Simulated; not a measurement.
H₄Al₂Br₂, singlet, at a GFN2-xTB geometry (such geometries of metal compounds can be far from the true shape); the program with B3LYP5/6-31G**.

The program was given this input:
Input:
```yaml
crystal:
  periodic: [false, false, false]
  atoms:
    - {symbol: Al, position_ang: [1.64227648, 0.01034477, 0.00404485]}
    - {symbol: Al, position_ang: [-1.64222018, -0.01035584, -0.01417910]}
    - {symbol: Br, position_ang: [-0.01129434, 1.79173184, 0.00034362]}
    - {symbol: H, position_ang: [2.30932075, 0.01610151, 1.38494013]}
    - {symbol: H, position_ang: [2.31132164, 0.01300120, -1.37615828]}
    - {symbol: Br, position_ang: [0.01126808, -1.79172667, 0.00438368]}
    - {symbol: H, position_ang: [-2.32456560, -0.01310367, 1.35922913]}
    - {symbol: H, position_ang: [-2.29588952, -0.01603586, -1.40172127]}
basis:
  gaussian:
    orbitals: 6-31G__.json
hamiltonian:
  xc: b3lyp5
```
The basis file holds 6-31G** in the JSON format of the Basis Set Exchange.

Write the output that the program gives for this input, abridged.


```
Functional definition: B3LYP5
1200 factors; integrals over basis functions are off by at most 9.6e-4 eV
mean field evaluation 1: about -153329.4315 eV, gradient 1.5e1 eV
mean field evaluation 2: about -153330.1350 eV, gradient 4.8e0 eV
mean field evaluation 4: about -153330.2217 eV, gradient 3.9e-1 eV
mean field evaluation 8: about -153330.2378 eV, gradient 5.6e-3 eV
mean field -153330.23775118 eV, -5634.7823063877 hartree, gradient 4.9e-5 eV, S^2 0.000000; 0 other end points of the search recorded, 0 dependent functions left out
reference -153330.23804250 eV, -5634.7823170937 hartree; 50, 50 occupied and 78, 78 virtual orbitals, 1200 factors
Total energy: -153330.23804250 eV, -5634.7823170937 hartree
```
